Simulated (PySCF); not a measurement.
Geometries of 3 isomers of C7H7F, from PySCF 2.14.0, PBE0-D3(BJ)/def2-SVP geometry optimisation, gas phase. One conformer each, no zero-point energy, no frequencies.

Question: Which isomer lies lowest at this level?
A.
```xyz
15
angstrom
C      2.272    0.040   -0.227
C      0.772    0.109   -0.194
C     -0.004   -1.056   -0.228
C     -1.394   -0.989   -0.166
C     -2.044    0.240   -0.070
C     -1.266    1.390   -0.040
F     -1.866    2.578    0.046
C      0.121    1.343   -0.101
H      2.621   -0.838   -0.790
H      2.682   -0.042    0.794
H      2.709    0.939   -0.684
H      0.489   -2.028   -0.306
H     -1.985   -1.908   -0.195
H     -3.131    0.321   -0.024
H      0.681    2.280   -0.078
```
B.
```xyz
15
angstrom
C      3.023   -0.863    0.232
C      1.831   -0.738    0.405
C      0.394   -0.586    0.608
C     -0.466   -1.427   -0.313
C     -1.528   -0.749   -0.750
C     -1.558    0.643   -0.192
F     -1.861    1.588   -1.148
C     -0.145    0.840    0.353
H      4.080   -0.971    0.071
H      0.176   -0.880    1.653
H     -0.231   -2.470   -0.534
H     -2.323   -1.140   -1.388
H     -2.332    0.735    0.594
H     -0.089    1.488    1.237
H      0.438    1.306   -0.455
```
C.
```xyz
15
angstrom
C     -0.736   -1.648    2.190
C     -0.396   -1.410    1.051
C     -0.002   -1.105   -0.297
C      1.398   -0.568   -0.589
C      0.224    0.311   -0.698
C     -0.284    1.621   -0.223
C     -0.432    1.202   -1.661
F     -1.666    0.864   -2.108
H     -1.038   -1.868    3.197
H     -0.442   -1.751   -1.067
H      1.882   -0.918   -1.505
H      2.059   -0.436    0.271
H      0.421    2.422    0.021
H     -1.195    1.593    0.384
H      0.161    1.705   -2.434
```

Answer: A. That is `Cc1cc(ccc1)F`, 67.1 kcal/mol below the next.

| SMILES | atoms numbered as above | E (Eh) | relative (kcal/mol) | relative (kJ/mol) | dipole (D) |
| --- | --- | --- | --- | --- | --- |
| Cc1cccc(F)c1 | [CH3:1][c:2]1[cH:3][cH:4][cH:5][c:6]([F:7])[cH:8]1 | -370.12731 | 0.0 | 0.0 | 1.65 |
| C#C[C@@H]1C=C[C@H](F)C1 | [CH:1]#[C:2][C@@H:3]1[CH:4]=[CH:5][C@H:6]([F:7])[CH2:8]1 | -370.02031 | 67.1 | 280.9 | 1.70 |
| C#C[C@@H]1C[C@]12C[C@@H]2F | [CH:1]#[C:2][C@@H:3]1[CH2:4][C@:5]12[CH2:6][C@@H:7]2[F:8] | -369.97274 | 97.0 | 405.8 | 1.75 |

As drawn, the lowest has an aromatic ring, which the highest lacks; the highest has a three-membered ring, a C≡C bond and a quaternary carbon, which the lowest lacks.

Timing: 3 timed runs behind this (PBE0-D3(BJ)/def2-SVP geometry optimisation; inputs of 15 atoms) needed 42 to 75 s of wall time each, on one thread of Arm Neoverse V1 (where recorded). Some hosts were shared with other jobs.
